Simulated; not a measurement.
Values are calculated unless marked as measured or tabulated.
V II, 22 electrons, occupied as [Ar] 3d3.5 4d0.5 (fractional occupations, a model configuration).

Code: a radial shooting solver on a logarithmic mesh with Libxc functionals. Model: Dirac Kohn-Sham, PBEsol, spin-unpolarised, spherical densities, finite nucleus; open shells fill j = l - 1/2 first; Fermi nuclear charge, rms radius 3.6002 fm.

Energy parts (Ry):
total: -1895.18317
kinetic: 1915.30129
electron-nucleus: -4505.23579
Hartree: 782.74585
exchange-correlation: -87.99451

Orbitals (lengths in bohr, moments of r in powers of bohr):
| orbital | occ. | eigenvalue (Ry) | <r^2> |
|---|---|---|---|
| 1s1/2 | 2 | -394.2784 | 0.005945 |
| 2s1/2 | 2 | -44.69395 | 0.1125 |
| 2p1/2 | 2 | -37.76325 | 0.09150 |
| 2p3/2 | 4 | -37.24204 | 0.09324 |
| 3s1/2 | 2 | -5.65524 | 1.051 |
| 3p1/2 | 2 | -3.78731 | 1.226 |
| 3p3/2 | 4 | -3.72706 | 1.247 |
| 3d3/2 | 3.5 | -0.91456 | 2.670 |
| 3d5/2 | 0 | -0.90983 | 2.690 |
| 4s1/2 | 0 | -0.82382 | 10.70 |
| 4p1/2 | 0 | -0.53055 | 17.65 |
| 4p3/2 | 0 | -0.52666 | 17.90 |
| 4d3/2 | 0.5 | -0.24284 | 53.61 |
| 4d5/2 | 0 | -0.24262 | 53.70 |
| 4f5/2 | 0 | -0.12297 | 111.8 |
| 4f7/2 | 0 | -0.12297 | 111.8 |

The highest occupied level is 4d3/2 at -3.304 eV. The configuration is held as typed, so some empty levels lie below it. Summed over all electrons, <r^2> = 46.48 bohr^2, which gives a Langevin (diamagnetic) susceptibility term of -36.8 x 10^-6 cm^3/mol. The electron density at the nucleus is 9857 e/bohr^3.

Time and hardware: the run behind this took 0.09 s on one thread (processor not recorded).
